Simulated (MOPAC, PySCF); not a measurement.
[W(Cl)3(CH3)3], neutral singlet in the gas phase. 

Cartesian coordinates (Å):
```xyz
16

W     -0.1358    -0.0888    -0.0548
Cl    -1.5134    -1.3297     1.3461
Cl    -1.9613     0.9620    -1.0367
Cl    -0.1438    -1.7643    -1.6653
C      0.5068     1.9952    -0.0731
H     -0.2629     2.5742     0.4802
H      0.4775     2.3256    -1.1334
H      1.5029     2.2047     0.3512
C      1.9794    -0.2226    -0.5687
H      2.0561    -0.0483    -1.6631
H      2.2864    -1.2724    -0.3737
H      2.6575     0.4649    -0.0363
C      0.8622     0.1436     1.8703
H      1.7808     0.7536     1.8754
H      1.0918    -0.8787     2.2393
H      0.1158     0.5902     2.5616
```
Charge 0, multiplicity 1.

All levels are single points at this geometry (PBE-D3(BJ)/def2-SVP); Pople sets use spherical d functions. Orbital energies aren't observables, and empty levels follow the basis.

```tsv
level	HOMO (eV)	LUMO (eV)	gap (eV)	dipole (D)	vertical IE, Delta-SCF (eV)
B3LYP-D3(BJ)/def2-TZVP in PySCF	-8.18	-3.95	4.23	2.60	–
PBE-D3(BJ)/def2-TZVP in PySCF	-7.11	-4.50	2.60	2.24	–
TPSSh-D3(BJ)/def2-TZVP in PySCF	-7.71	-4.18	3.54	2.54	–
B3LYP/6-311+G** (LANL2DZ on W) in PySCF	-8.30	-4.26	4.04	2.96	–
B3LYP/6-31G* (LANL2DZ on W) in PySCF	-8.18	-4.12	4.05	3.31	10.03
B3LYP/LANL2DZ in PySCF	-8.36	-4.30	4.06	3.87	–
BP86/6-31G* (LANL2DZ on W) in PySCF	-7.20	-4.73	2.47	2.91	–
M06-2X/6-31G* (LANL2DZ on W) in PySCF	-9.74	-3.10	6.64	3.91	–
PBE/6-31G* (LANL2DZ on W) in PySCF	-7.10	-4.62	2.48	2.92	–
SVWN5/6-31G* (LANL2DZ on W) in PySCF	-7.19	-4.78	2.40	2.89	–
HF/6-31G* (LANL2DZ on W) in PySCF	-11.59	-0.62	10.97	5.00	10.23
PM6 in MOPAC	-8.44	-0.48	7.96	0.76	–
PM7 in MOPAC	-11.10	-1.76	9.34	2.22	–
```
